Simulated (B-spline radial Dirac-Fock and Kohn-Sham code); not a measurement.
## Form factor and incoherent scattering function of Bk⁴⁶⁺

System: the Bk⁴⁶⁺ ion, configuration [Kr] 4d10 4f5.

Input file task.json (cfg lists n, l and occupation; rrms is the nuclear radius in fm):

```json
{"items": [{
  "Z": 97,
  "q": 46,
  "cfg": [[1, 0, 2], [2, 0, 2], [2, 1, 6], [3, 0, 2], [3, 1, 6], [3, 2, 10], [4, 0, 2], [4, 1, 6], [4, 2, 10], [4, 3, 5]],
  "A": 247,
  "rrms": 5.8153,
  "do": ["scatter"],
  "s": [0.0, 0.1, 0.12, 0.14, 0.17, 0.2, 0.24, 0.28, 0.34, 0.41, 0.49, 0.58, 0.69, 0.83, 0.99, 1.19, 1.42, 1.7, 2.03, 2.43, 2.9, 3.47, 4.15],
  "pz": [0, 0.1, 0.13, 0.18, 0.24, 0.32, 0.43, 0.57, 0.77, 1.0, 1.4, 1.8, 2.5, 3.3, 4.4, 5.9, 7.9, 11.0, 14.0, 19.0, 25.0],
  "hv_scatter": [2000, 5000, 8047.8, 10000, 17479.3, 20000, 30000, 200000]
}]}
```

Run with: `python xray_run.py task.json out`

Method: configuration-average Dirac-Fock orbitals. Computed with an atomic code on a B-spline grid. f₀ is the Fourier transform of the spherical electron density, S the Waller-Hartree incoherent function, and s = sin θ/λ.

```csv
s (Å⁻¹),f₀,S
0,51.000,0.000
0.1,50.802,0.149
0.12,50.715,0.215
0.14,50.613,0.291
0.17,50.431,0.428
0.2,50.214,0.590
0.24,49.874,0.843
0.28,49.477,1.138
0.34,48.778,1.652
0.41,47.817,2.351
0.49,46.546,3.263
0.58,44.926,4.405
0.69,42.730,5.918
0.83,39.704,7.947
0.99,36.112,10.292
1.19,31.719,13.122
1.42,27.159,16.134
1.7,22.650,19.438
2.03,18.857,22.902
2.43,15.937,26.562
2.9,13.736,30.130
3.47,11.612,33.492
4.15,9.316,36.486
```

f₀ starts at the number of electrons, 51, and has fallen to half at s ≈ 1.52 Å⁻¹. The sum of ⟨r²⟩ over the electrons is 2.696 bohr².
